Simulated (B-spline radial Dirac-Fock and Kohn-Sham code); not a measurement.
Compton profile of Np³⁷⁺

System: Np³⁷⁺ in the configuration [Kr] 4d10 4f10.

Input of the calculation (task.json; shells as n, l, electrons):

```json
{"items": [{
  "Z": 93,
  "q": 37,
  "cfg": [[1, 0, 2], [2, 0, 2], [2, 1, 6], [3, 0, 2], [3, 1, 6], [3, 2, 10], [4, 0, 2], [4, 1, 6], [4, 2, 10], [4, 3, 10]],
  "A": 237,
  "rrms": 5.7436,
  "do": ["scatter"],
  "s": [0.0, 0.04, 0.05, 0.06, 0.08, 0.1, 0.13, 0.16, 0.21, 0.26, 0.34, 0.43, 0.55, 0.7, 0.9, 1.14, 1.46, 1.86, 2.38, 3.04, 3.88, 4.95, 6.32],
  "pz": [0, 0.1, 0.2, 0.3, 0.4, 0.5, 0.6, 0.8, 1.0, 1.2, 1.4, 1.6, 1.8, 2.0, 2.5, 3.0, 4.0, 5.0, 7.0, 10.0, 15.0, 20.0, 30.0, 40.0, 60.0, 100.0],
  "hv_scatter": [1000, 2000, 8047.8, 10000, 17479.3, 30000, 50000, 200000]
}]}
```

Run with: `python xray_run.py task.json out`

Level of theory: the impulse approximation on configuration-average Dirac-Fock orbitals; a radial atomic solver. pz is in atomic units of momentum; subshell profiles are per electron, for a selection of subshells; open shells are spread over both j values by their weights.

```tsv
pz	J total	J 2p1/2	J 3s1/2	J 3d3/2	J 4f7/2
0	2.355	0.0126	0.0572	0.0239	0.0426
0.6	2.350	0.0126	0.0569	0.0239	0.0426
0.8	2.345	0.0126	0.0566	0.0239	0.0426
1	2.339	0.0126	0.0563	0.0239	0.0426
1.2	2.332	0.0126	0.0559	0.0239	0.0426
1.4	2.323	0.0126	0.0554	0.0239	0.0426
1.6	2.313	0.0126	0.0549	0.0239	0.0426
1.8	2.302	0.0126	0.0543	0.0239	0.0426
2	2.289	0.0126	0.0536	0.0239	0.0426
2.5	2.249	0.0126	0.0517	0.0239	0.0426
3	2.200	0.0126	0.0495	0.0239	0.0426
4	2.072	0.0126	0.0443	0.0239	0.0424
5	1.907	0.0126	0.0385	0.0238	0.0417
7	1.516	0.0125	0.0266	0.0236	0.0376
10	0.9902	0.0124	0.0130	0.0224	0.0253
15	0.5204	0.0119	0.00488	0.0174	0.00846
20	0.3055	0.0109	0.00441	0.0112	0.00236
30	0.1253	0.00790	0.00243	0.00332	0.000192
40	0.06056	0.00501	0.000646	0.000884	2.07e-05
60	0.02000	0.00173	0.000138	7.85e-05	< 1e-6
100	0.004773	0.000243	8.75e-05	2.08e-06	< 1e-6
```

J(0) = 2.355. The 4d5/2 subshell gives the largest part, 14 %.

Mean momentum ⟨p⟩ by subshell (a.u.): 1s1/2 114, 2s1/2 40.4, 2p1/2 52.4, 2p3/2 41.9, 3s1/2 20.1, 3p1/2 23.9, 3p3/2 20.7, 3d3/2 24.9, 3d5/2 24.0, 4s1/2 11.1, 4p1/2 12.5, 4p3/2 11.3, 4d3/2 12.8, 4d5/2 12.4, 4f5/2 13.8, 4f7/2 13.6.
